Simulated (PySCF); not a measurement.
These compounds are isomers of formula C$_{6}$H$_{4}$F$_{3}$N$_{3}$.

A. `C#CCn1cc(C(F)(F)F)nn1`
B. `InChI=1S/C6H4F3N3/c1-2-3-12-10-4-5(11-12)6(7,8)9/h1,4H,3H2`
C. `C=Cc1cnnnc1C(F)(F)F`

Spectrum 1. ¹³C{¹H} NMR (computed): δ 147.3 (C), 131.3 (CH), 130.7 (C), 83.8 (CH), 81.5 (C), 40.9 (CH2).

Spectrum 2. ¹³C{¹H} NMR (computed): δ 149.9 (CH), 148.9 (C), 137.3 (CH), 135.5 (CH2), 131.9 (C), 131.4 (C).

Spectrum 3. ¹³C{¹H} NMR (computed): δ 146.1 (C), 139.1 (CH), 130.8 (C), 83.6 (CH), 81.4 (C), 46.3 (CH2).

Theoretical values (PySCF): geometry from GFN2-xTB, PBE0/pcSseg-1 with gauge-including orbitals. Single conformer, isolated molecule, relativity neglected, rapidly exchanging positions averaged.

δ = σ(ref) − σ, references computed at the same level: ¹³C against TMS. Splittings of carbon signals by F and P are missing where no couplings were computed. Shifts are as computed. Against solution values, carbons near 30 ppm lie about +3 ppm off and those near 130 ppm about +5 ppm. Of 1211 compounds with measured shifts, 218 miss one by over three times the rms of a fit or turn the order of signals round; such compounds aren't used in these exercises.

**Question.** Match each spectrum to its structure.

**Answer.** 1–A, 2–C, 3–B.

- Spectrum 1 (A): 6 ¹³C signals; δC 130.7 is a CF3 carbon; δC 83.8 is a terminal alkyne carbon.
- Spectrum 2 (C): 6 ¹³C signals; δC 149.9 is an aromatic CH next to a ring nitrogen; δC 137.3 is an alkene CH.
- Spectrum 3 (B): 6 ¹³C signals; δC 130.8 is a CF3 carbon; δC 83.6 is a terminal alkyne carbon.

Cost: 3 timed runs behind this (PBE0/pcSseg-1 NMR shielding; inputs of 16 atoms) needed 42 s to 2.6 min of wall time each, on one thread of Arm Neoverse V1 (where recorded). Some hosts were shared with other jobs.
